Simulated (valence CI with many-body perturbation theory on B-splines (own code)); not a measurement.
**Rn³⁺: electric-dipole lines**

Level of theory: relativistic CI+MBPT: five valence electrons over a frozen Dirac-Fock core [Xe] 4f14 5d10, radial functions for each j: 11 s, 11 p, 10 d, 8 f, 5 g, 2 h, with the one-electron correlation potential Σ1 (screened to all orders), the two-electron term Σ2, the three-electron term Σ3, Breit, model QED; selected single and double excitations, second order for the rest, scaled by the run's own slope (own B-spline code, finite nucleus).

No measured levels were compared; by estimate levels hold to about 250 cm⁻¹ or 0.2 % of their energy and the worst to 1 %, as in measured heavy ions of charge 2 to 7; those with d or f electrons hold less well. Among the levels kept, up to 2600 cm⁻¹ of a level comes from second order outside the variational space, and about a tenth of that is noise between levels of different J, which matters for small intervals.

Lines 51 to 100 of 597 in falling wavelength, among levels below 262462 cm⁻¹, chosen from the strongest by gf and those to the six lowest levels. Wavelengths and rates use the calculated energies, so an error of 300 cm⁻¹ moves a line at 951.3 nm by 2.9 % and its rate by three times that or more. Electric multipoles are in the length gauge, E1 and E2 with the static RPA response of the core. Weak lines are less certain than strong ones. Lines between different terms over intervals too small for the method are left out, as are lines whose strength nearly cancels. Where a level lies close to another of its J and parity, the split of strength between their lines is uncertain. The highest levels of a list are the least certain.

Levels are named by their leading jj configuration (3d3/2^4 stands for four electrons in 3d with j = 3/2), which in mixed levels can hold well under half, so a name can repeat and another be missing. Letters in brackets count levels of one name in rising energy.

```tsv
λ vac (nm)	Upper	Lower	A (s⁻¹)	S (a.u.) with core polarisation	S without
951.3	(6s^2 6p1/2 6p3/2 6f7/2) J=5/2 [c]	(6s^2 6p1/2 6p3/2 7d5/2) J=5/2 [b]	3.23e+06	8.22e+00	8.35e+00
947.4	(6s^2 6p1/2 6p3/2 8p1/2) J=5/2	(6s^2 6p1/2 6p3/2 7d3/2) J=7/2	1.71e+07	4.32e+01	4.32e+01
946.4	(6s^2 6p1/2^2 8p1/2) J=1/2	(6s^2 6p1/2^2 7d3/2) J=3/2	2.64e+07	2.21e+01	2.21e+01
944.0	(6s^2 6p1/2 6p3/2 6f7/2) J=9/2	(6s^2 6p1/2 6p3/2 7d5/2) J=7/2 [a]	2.69e+07	1.12e+02	1.13e+02
943.6	(6s^2 6p1/2 6p3/2 6f5/2) J=5/2 [a]	(6s^2 6p1/2 6p3/2 7d3/2) J=5/2 [a]	4.01e+06	9.97e+00	1.01e+01
929.9	(6s^2 6p1/2 6p3/2 6f5/2) J=1/2	(6s^2 6p1/2 6p3/2 7d3/2) J=1/2 [b]	2.04e+07	1.62e+01	1.63e+01
926.3	(6s^2 6p1/2 6p3/2 6f5/2) J=3/2 [a]	(6s^2 6p1/2 6p3/2 7d3/2) J=1/2 [a]	1.60e+07	2.51e+01	2.54e+01
920.0	(6s^2 6p1/2^2 10s) J=1/2	(6s^2 6p1/2^2 9p3/2) J=3/2	8.30e+07	6.38e+01	6.37e+01
917.0	(6s^2 6p1/2 6p3/2 8p1/2) J=1/2	(6s^2 6p1/2 6p3/2 7d3/2) J=3/2 [a]	1.81e+07	1.38e+01	1.38e+01
915.8	(6s^2 6p1/2 6p3/2 6f7/2) J=11/2	(6s^2 6p1/2 6p3/2 7d5/2) J=9/2	2.89e+07	1.31e+02	1.33e+02
915.1	(6s^2 6p1/2 6p3/2 8p3/2) J=3/2 [b]	(6s^2 6p1/2 6p3/2 7d5/2) J=3/2 [b]	5.91e+06	8.94e+00	8.95e+00
901.5	(6s^2 6p1/2 6p3/2 8p1/2) J=3/2 [b]	(6s^2 6p1/2 6p3/2 7d3/2) J=5/2 [b]	1.94e+07	2.81e+01	2.82e+01
900.1	(6s^2 6p1/2 6p3/2 6f7/2) J=3/2	(6s^2 6p1/2 6p3/2 7d5/2) J=5/2 [b]	9.54e+06	1.37e+01	1.38e+01
899.2	(6s^2 6p1/2 6p3/2 8p1/2) J=3/2 [a]	(6s^2 6p1/2^2 9s) J=1/2	4.33e+06	6.22e+00	6.25e+00
898.0	(6s^2 6p1/2 6p3/2 6f5/2) J=9/2 [a]	(6s^2 6p1/2 6p3/2 7d3/2) J=7/2	2.27e+07	8.10e+01	8.19e+01
897.7	(6s^2 6p1/2^2 9d3/2) J=3/2	(6s^2 6p1/2^2 9p3/2) J=3/2	1.44e+07	2.06e+01	2.06e+01
896.7	(6s^2 6p1/2 6p3/2 6f5/2) J=5/2 [a]	(6s^2 6p1/2 6p3/2 7d3/2) J=3/2 [a]	1.95e+07	4.17e+01	4.22e+01
892.4	(6s^2 6p1/2^2 6f5/2) J=5/2	(6s^2 6p3/2^2 6d3/2) J=3/2 [a]	9.72e+06	2.05e+01	2.07e+01
888.7	(6s^2 6p1/2 6p3/2 8p1/2) J=3/2 [a]	(6s^2 6p1/2 6p3/2 7d3/2) J=5/2 [a]	1.57e+07	2.18e+01	2.18e+01
886.0	(6s^2 6p1/2 6p3/2 6f7/2) J=7/2 [a]	(6s^2 6p1/2 6p3/2 7d3/2) J=5/2 [a]	1.19e+07	3.28e+01	3.32e+01
874.5	(6s^2 6p1/2 6p3/2 6f7/2) J=5/2 [c]	(6s^2 6p1/2 6p3/2 7d3/2) J=3/2 [b]	3.80e+06	7.53e+00	7.59e+00
870.0	(6s^2 6p1/2 6p3/2 6f5/2) J=7/2 [b]	(6s^2 6p1/2 6p3/2 7d3/2) J=7/2	7.94e+06	2.07e+01	2.09e+01
860.9	(6s^2 6p1/2 6p3/2 6f5/2) J=3/2 [b]	(6s^2 6p1/2 6p3/2 7d3/2) J=3/2 [b]	1.11e+07	1.40e+01	1.42e+01
855.9	(6s^2 6p1/2 6p3/2 8p3/2) J=7/2	(6s^2 6p1/2 6p3/2 7d5/2) J=7/2 [b]	2.84e+06	7.03e+00	7.01e+00
855.0	(6s^2 6p1/2^2 6h9/2) J=9/2	(6s^2 6p1/2 6p3/2 7d3/2) J=7/2	3.99e+06	1.23e+01	1.24e+01
850.0	(6s^2 6p1/2^2 9d5/2) J=5/2	(6s^2 6p1/2^2 9p3/2) J=3/2	9.31e+07	1.69e+02	1.70e+02
848.8	(6s^2 6p1/2 6p3/2 6f5/2) J=7/2 [a]	(6s^2 6p1/2 6p3/2 7d3/2) J=5/2 [a]	1.31e+07	3.17e+01	3.21e+01
848.2	(6s^2 6p1/2^2 6f5/2) J=5/2	(6s^2 6p1/2^2 7d3/2) J=3/2	2.65e+07	4.79e+01	4.86e+01
847.3	(6s^2 6p1/2 6p3/2 8p1/2) J=5/2	(6s^2 6p1/2 6p3/2 8s) J=3/2 [b]	3.88e+06	6.98e+00	7.05e+00
847.0	(6s^2 6p1/2 6p3/2 8p1/2) J=3/2 [a]	(6s^2 6p1/2 6p3/2 7d3/2) J=3/2 [a]	5.99e+06	7.19e+00	7.18e+00
833.4	(6s 6p1/2^2 6p3/2 7s) J=5/2	(6s^2 6p1/2 6p3/2 7d3/2) J=7/2	7.18e+06	1.23e+01	1.23e+01
826.7	(6s^2 6p1/2 6p3/2 8p3/2) J=1/2	(6s^2 6p1/2 6p3/2 8s) J=3/2 [b]	1.27e+07	7.06e+00	7.03e+00
821.1	(6s^2 6p1/2 6p3/2 8p3/2) J=3/2 [b]	(6s^2 6p1/2 6p3/2 7d5/2) J=5/2 [b]	7.06e+06	7.71e+00	7.66e+00
816.4	(6s^2 6p1/2^2 7f5/2) J=5/2	(5g7/2 6s^2 6p1/2^2) J=7/2	1.86e+07	3.00e+01	3.00e+01
813.5	(6s^2 6p1/2 6p3/2 6f5/2) J=3/2 [a]	(6s^2 6p1/2 6p3/2 7d3/2) J=3/2 [a]	8.68e+06	9.23e+00	9.33e+00
801.7	(6s^2 6p1/2 6p3/2 8p1/2) J=5/2	(6s^2 6p1/2 6p3/2 8s) J=5/2	2.48e+07	3.78e+01	3.81e+01
797.6	(6s^2 6p1/2 6p3/2 8p1/2) J=5/2	(6s^2 6p1/2 6p3/2 7d5/2) J=3/2 [a]	9.42e+06	1.42e+01	1.43e+01
797.1	(6s^2 6p1/2 6p3/2 8p1/2) J=1/2	(6s^2 6p1/2 6p3/2 8s) J=1/2	1.35e+07	6.75e+00	6.78e+00
795.9	(6s^2 6p1/2^2 7f7/2) J=7/2	(5g9/2 6s^2 6p1/2^2) J=9/2	1.89e+07	3.75e+01	3.75e+01
787.7	(6s^2 6p1/2^2 8p3/2) J=3/2	(6s^2 6p1/2^2 7d5/2) J=5/2	5.61e+07	5.41e+01	5.40e+01
787.2	(6s^2 6p1/2 6p3/2 8p3/2) J=3/2 [a]	(6s^2 6p1/2 6p3/2 7d5/2) J=5/2 [a]	3.86e+07	3.72e+01	3.72e+01
786.5	(6s^2 6p1/2 6p3/2 6f5/2) J=9/2 [b]	(6s^2 6p1/2 6p3/2 7d3/2) J=7/2	6.58e+06	1.58e+01	1.60e+01
779.3	(6s^2 6p1/2 6p3/2 8p3/2) J=1/2	(6s^2 6p1/2 6p3/2 7d5/2) J=3/2 [a]	4.05e+07	1.89e+01	1.89e+01
776.6	(6s^2 6p1/2 6p3/2 8p3/2) J=5/2 [b]	(6s^2 6p1/2 6p3/2 7d5/2) J=7/2 [b]	3.75e+07	5.20e+01	5.18e+01
774.0	(6s^2 6p1/2 6p3/2 8p1/2) J=1/2	(6s^2 6p1/2 6p3/2 8s) J=3/2 [a]	4.03e+07	1.85e+01	1.86e+01
773.6	(6s^2 6p1/2 6p3/2 8p1/2) J=3/2 [a]	(6s 6p3/2^4) J=1/2	7.09e+06	6.48e+00	6.55e+00
771.6	(6s^2 6p1/2^2 8p1/2) J=1/2	(6s^2 6p1/2^2 8s) J=1/2	5.74e+07	2.60e+01	2.63e+01
765.8	(6s^2 6p1/2 6p3/2 8p3/2) J=5/2 [a]	(6s^2 6p1/2 6p3/2 7d5/2) J=7/2 [a]	3.37e+07	4.49e+01	4.48e+01
754.9	(6s 6p1/2^2 6p3/2 7s) J=5/2	(6s^2 6p1/2 6p3/2 8s) J=3/2 [b]	4.93e+06	6.29e+00	6.34e+00
752.1	(6s^2 6p1/2^2 10s) J=1/2	(6s^2 6p1/2^2 9p1/2) J=1/2	4.88e+07	2.05e+01	2.04e+01
```

Run time: the calculation behind this took 11 min (wall time) on one thread of Intel Xeon at 2.3 GHz. The host was shared, so the time is rough.
